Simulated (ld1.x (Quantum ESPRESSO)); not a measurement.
uranium (U): PAW pseudisation with PBE, scalar-relativistic reference atom.

U, PAW, made with ld1.x (Quantum ESPRESSO) 7.5 (PBE, scalar-relativistic). Core [Xe] 4f14, reference 5d10 5f3 6s2 6p6 6d1 7s2 7p0. Waves: 6s (bound): rcut 1.82, rcutus 1.92 bohr; 7s (bound): rcut 1.82, rcutus 1.92 bohr; 6p (bound): rcut 3.55, rcutus 3.85 bohr; 7p (bound, empty): rcut 3.55, rcutus 3.85 bohr; 5d (bound): rcut 1.20, rcutus 1.60 bohr; 6d (bound): rcut 1.20, rcutus 1.60 bohr; 5f (bound): rcut 1.40, rcutus 1.65 bohr; 5f channel at 3.15 Ry: rcut 1.40, rcutus 1.65 bohr. Local part: all-electron potential smoothed inside 1.25 bohr (lloc = -1). Core correction: Bessel-smoothed model core inside 1.30 bohr. Augmentation charge: BESSEL, radius 0.90 bohr.

Poles of the logarithmic derivatives, all-electron (AE) and pseudo (PS). Narrow ghost or core levels that the grid stepped over were put in at their known energies. s: poles at 0.4, 3.9 (AE) and 0.4, 3.9 (PS) Ry. p: poles at -1.7, 1.3 (AE) and -4.4, -1.7, 1.2, 3.9 (PS) Ry. d: poles at 0.1, 2.7 (AE) and 0.1, 2.7 (PS) Ry. f: poles at -0.2, 1.9 (AE) and -0.2, 1.8, 4.5 (PS) Ry. Test radius 4.20 bohr.

* Ghost test: ghost states, extra bound levels that the all-electron valence spectrum of the same l lacks: s at -371.1 eV, p at -59.2 eV (f not tested); a true bound ghost makes a file unfit for plane-wave use (spherical-Bessel basis up to 400 Ry, 20 bohr box)
* Configuration tests: test run stopped at test 1 of 7 (negative rho)
* Lowest eigenvalue of the overlap operator: -0.20 (f channel); it is negative, so in a basis up to 400 Ry S is not positive definite and the file is unfit for use

Note: ghost states, extra bound levels that the all-electron valence spectrum of the same l lacks: s at -371.1 eV, p at -59.2 eV (f not tested). A true bound ghost makes a file unfit for plane-wave use. Its overlap operator is not positive definite in a basis up to 400 Ry (lowest eigenvalue f -0.20), so the file is unfit for use: the generalised eigenproblem breaks down once the basis is large enough, and its test numbers describe a broken file.

Run time: the run behind this needed 1.7 s of wall time on one thread (processor not recorded).
